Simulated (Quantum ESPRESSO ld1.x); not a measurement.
Task: The aim is the radium ion Ra2+ in [Rn]. This ld1.x (Quantum ESPRESSO 7.5) run was made with `OMP_NUM_THREADS=1 ld1.x < ld1.in > ld1.out`. Can the result be used? Name any fault.

```
 &input
    zed=88.0,
    iswitch=1,
    rel=1,
    dft='BLYP',
    config='[Rn]',
    xmin=-2.0,
    prefix='ld1',
    max_out_wfc=37,
    file_charge='ld1.rho',
 /
```

Output (excerpt):

```
     Program LD1 v.7.5 starts

     --------------------------- All-electron run ----------------------------

     scalar relativistic calculation

     atomic number is 88.00
     dft =BLYP   lsd =0 sic =0 latt =0  beta=0.20 tr2=1.0E-14
     Exchange-correlation= BLYP
                           (   1   3   1   3   0   0   0)
     mesh =1387 r(mesh) = 100.55081 a.u. xmin = -2.00 dx = 0.00800
     1 Ry =  13.60569312 eV, c = 137.03599908

     n l     nl                  e(Ry)          e(Ha)          e(eV)
     1 0     1S 1( 2.00)     -7287.2899     -3643.6450    -99148.6305
     2 0     2S 1( 2.00)     -1342.5182      -671.2591    -18265.8903
     2 1     2P 1( 6.00)     -1189.4634      -594.7317    -16183.4736
     3 0     3S 1( 2.00)      -334.4292      -167.2146     -4550.1416
     3 1     3P 1( 6.00)      -288.5844      -144.2922     -3926.3912
     4 0     4S 1( 2.00)       -82.4152       -41.2076     -1121.3154
     4 1     4P 1( 6.00)       -66.4328       -33.2164      -903.8641
     3 2     3D 1(10.00)      -230.7376      -115.3688     -3139.3447
     5 0     5S 1( 2.00)       -17.7517        -8.8758      -241.5235
     5 1     5P 1( 6.00)       -12.7135        -6.3568      -172.9765
     4 2     4D 1(10.00)       -44.6365       -22.3183      -607.3111
     6 0     6S 1( 2.00)        -3.2933        -1.6467       -44.8081
     5 2     5D 1(10.00)        -6.0408        -3.0204       -82.1897
     4 3     4F 1(14.00)       -21.0860       -10.5430      -286.8897
     6 1     6P 1( 6.00)        -2.1125        -1.0562       -28.7414

     final scf error:  9.6E-15 reached in  27 iterations

     Etot =  -28017.249642 Ry,  -14008.624821 Ha, -381194.100775 eV

     Ekin =   75963.102911 Ry,   37981.551456 Ha, 1033530.666881 eV
     Encl = -121727.503801 Ry,  -60863.751901 Ha,-1656187.061345 eV
     Eh   =   18664.528629 Ry,    9332.264314 Ha,  253943.848810 eV
     Exc  =    -917.377381 Ry,    -458.688690 Ha,  -12481.555121 eV
```

Result: No (silently wrong). The line at issue: xmin=-2.0. The mesh starts too far from the nucleus; the run ends without a warning, but the energy is off by +1.097e+04 hartree against the default mesh. The sound input gives -24974.930 hartree.

Of two timed runs behind this, the shorter needed 0.7 s of wall time and the longer 0.8 s, on one thread of Intel Xeon at 2.6 GHz. The hosts were shared with other jobs.
